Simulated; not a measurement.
Isoelectronic series with 5 electrons, all held in the configuration [He] 2s2 2p1, which need not be the ground one along the series. Method: scalar-relativistic Kohn-Sham, LDA (Slater exchange, Perdew-Wang correlation), spin-polarised, spherical densities, point nucleus; open shells are filled with parallel spins first (spin-orbit coupling, left out, can overturn this in heavy ions); computed with a radial shooting solver on a logarithmic mesh with Libxc functionals. Total energies (hartree) and mean radii <r> (bohr):

ion,E (hartree),2p up,2s down,2s up,1s down
B,-24.35988,2.233,1.995,1.948,0.3318
Al8+,-203.30868,0.4721,0.5390,0.5353,0.1199
Sc16+,-560.60532,0.2675,0.3115,0.3103,0.07273
Cu24+,-1100.11138,0.1863,0.2180,0.2174,0.05192
Rb32+,-1827.85328,0.1425,0.1668,0.1664,0.04014
Rh40+,-2752.34809,0.1150,0.1342,0.1339,0.03252
I48+,-3885.13324,0.09603,0.1115,0.1113,0.02714
Pm56+,-5241.5673,0.08216,0.09464,0.09453,0.02311
Tm64+,-6842.0525,0.07152,0.08155,0.08147,0.01995
Ir72+,-8713.9504,0.06308,0.07099,0.07093,0.01739
At80+,-10894.7099,0.05620,0.06219,0.06215,0.01524
Np88+,-13437.2703,0.05047,0.05466,0.05463,0.01338

Timing: 12 timed runs behind this took 0.08 to 0.11 s of wall time each (median 0.09 s), on one thread (processor not recorded).
